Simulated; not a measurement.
Base molecule (SMILES): C=CC(F)(F)F [3,3,3-trifluoroprop-1-ene]. Each molecule is optimised on its own at B3LYP-D3(BJ)/def2-TZVP, one conformer each, not searched for the lowest. Valence correlation only, unless marked. Open shells are spin-unrestricted. Spin-orbit coupling is left out. Non-relativistic. CBS(X,Y): correlation extrapolated as X^-3; Hartree-Fock from the larger set. [CCSD(T)-MP2]/basis is that difference in the basis named. Vertical energies are electronic, to the SCF solution reached for that spin.

Levels, all with the program: PBE/def2-TZVPD, and a column headed coupled cluster (CCSD(T) or an MP2 limit with a CCSD(T) correction), which has limits of its own: vertical ionisation energy to the doublet at RI-MP2/CBS(aug-cc-pV(T+d)Z,aug-cc-pV(Q+d)Z)+[CCSD(T)-MP2]/aug-cc-pV(T+d)Z; vertical triplet energy at RI-MP2/CBS(aug-cc-pV(T+d)Z,aug-cc-pV(Q+d)Z)+[CCSD(T)-MP2]/aug-cc-pV(T+d)Z.

```tsv
property of the base	coupled cluster	PBE
vertical ionisation energy to the doublet (eV)	11.61	11.17
vertical triplet energy (eV)	4.68	4.50
```

One change at a time; values at coupled cluster, with the shift from the base at coupled cluster and at PBE:
- H on C replaced by F, giving C=C(F)C(F)(F)F [2,3,3,3-tetrafluoroprop-1-ene]: vertical ionisation energy to the doublet 11.45 eV (-0.16; PBE -0.25); vertical triplet energy 4.67 eV (-0.01; PBE -0.08).
- C replaced by Si, giving C=C[Si](F)(F)F [ethenyl(trifluoro)silane]: vertical ionisation energy to the doublet 11.57 eV (-0.04; PBE +0.07); vertical triplet energy 4.50 eV (-0.18; PBE -0.14).
